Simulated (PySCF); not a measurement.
AcH3: from structure and modes to constants

Computed with PySCF, PBE0, basis Ac Stuttgart RSC 1997 with ECP60, H def2-TZVP (scalar-relativistic core potentials, no spin–orbit coupling, density fitting).

The singlet minimum has C3v symmetry. Masses (u): Ac 227.02775, H 1.00782.

```xyz
4
charge 0 multiplicity 1, angstrom
Ac    0.0000    0.0000   -0.0109
H     2.0125    0.0000    0.8205
H    -1.0063    1.7429    0.8205
H    -1.0062   -1.7429    0.8205
```

Harmonic wavenumbers (cm⁻¹): 343.5 (a1, ×1), 478.7 (e, ×2), 1332.5 (e, ×2), 1394.9 (a1, ×1).

(1) Find the principal moments of inertia and the rotational constants. What kind of rotor is it?

(2) What is the harmonic zero-point energy?

(3) Find the vibrational entropy and heat capacity at 298.15 K.

(4) Give the standard entropy (298.15 K, 1 bar) by its translational, rotational, vibrational and spin parts, and Cp.

Answers

(1) About the centre of mass I = 8.1856, 8.1856, 12.246 u Å². With B = 16.8576/I this gives 2.059, 2.059, 1.377 cm⁻¹. The molecule is an oblate symmetric top.

(2) Half the sum of all 6 wavenumbers, 5361/2 = 2680 cm⁻¹, which is 32.1 kJ/mol (1 cm⁻¹ = 0.0119627 kJ/mol).

(3) With u = 1.43878 ω/T, each mode gives S = R[u/(eᵘ−1) − ln(1−e⁻ᵘ)] and C = R u² eᵘ/(eᵘ−1)².
| ω (cm⁻¹) | u | S (J/(mol K)) | C (J/(mol K)) |
| --- | --- | --- | --- |
| 343.5 | 1.657 | 5.00 | 6.65 |
| 478.7 (×2) | 2.310 | 2.99 | 5.43 |
| 1332.5 (×2) | 6.430 | 0.10 | 0.56 |
| 1394.9 | 6.731 | 0.08 | 0.45 |
The sums over all modes are S = 11.3 and C = 19.1 J/(mol K); the softest mode gives 44 % of the entropy (each member, where degenerate).

(4) Sackur–Tetrode with M = 230.05 u gives 176.7; rotation with symmetry number 3 gives 67.3; vibration 11.3; spin R ln 1 = 0.0. The total is 255.2 J/(mol K), and Cp = 4 R + 19.1 = 52.3 J/(mol K).

This need not be the most stable arrangement of these atoms. Spin–orbit coupling, left out here, can matter for elements this heavy.

Cost: the PySCF run behind this (4 atoms in its input) took 23 s of wall time on 4 threads (processor not recorded).
